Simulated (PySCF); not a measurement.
Compound: C3H4ClO2Si (doublet state).
Bonds: Cl1–C2, C2–C3 (double), C3–O4, O4–Si5, Si5–O6, O6–C7, C2–C7. Hydrogens: H8 on C3; H9 on Si5; H10, H11 on C7.

The species is `ClC1=CO[SiH]OC1` [radical].

Computed, not measured: UKS B3LYP, pcH-1 on C Cl H O Si, non-relativistic, mean-field spin-orbit, GIAO (PySCF). One conformer (not necessarily the lowest) at the GFN2-xTB geometry, without solvent, vibrations or thermal averaging. Couplings are sensitive to structure, and on GFN2-xTB geometries they can be far from those on DFT ones, by a factor of two or more for some ions and for spin on atoms past the first row. The SCF solution wasn't tested for stability.

**Question.** Match the computed a_iso(13C) values +12.8, +3.0, -1.4 MHz with the sites C2; C3; C7.

**Answer.** 
| site | a_iso (MHz) | ρ(0) (bohr⁻³) | position | distance from Si5 (Å) | spin population | largest \|T\| (MHz) |
| --- | --- | --- | --- | --- | --- | --- |
| C2 | +3.0 | +0.0026 | 3 bonds from Si5 | 2.98 | +0.04 | 7.0 |
| C3 | -1.4 | -0.0013 | 2 bonds from Si5 | 2.62 | -0.02 | 4.2 |
| C7 | +12.8 | +0.0114 | 2 bonds from Si5 | 2.67 | +0.01 | 4.5 |

**Question.** Match the computed a_iso(17O) values -78.5, -35.5 MHz with the sites O4; O6.

**Answer.** 
```csv
site,a_iso (MHz),ρ(0) (bohr⁻³),position,distance from Si5 (Å),spin population,largest |T| (MHz)
O4,-35.5,+0.0585,1 bond from Si5,1.65,+0.04,20.6
O6,-78.5,+0.1294,1 bond from Si5,1.63,+0.02,16.1
```

ρ(0) is the spin density at the nucleus and T the dipolar tensor; a_iso includes a spin–orbit part; entries for several nuclei are means. The largest Mulliken spin populations are on Si5 (+0.78) and H9 (+0.12). Si5 is the only atom above +0.15. The angles at Si5 add up to 324.7°, so it is pyramidal.

Nuclei that the bonding pattern makes equivalent are averaged, as if the motion that swaps them (rotation, inversion, ring flip) were fast.

Run time: the PySCF run behind this (11 atoms in its input) took 88 s of wall time on one thread of Arm Neoverse N1, with a peak memory of 0.92 GiB. The host was shared, so the time is rough.
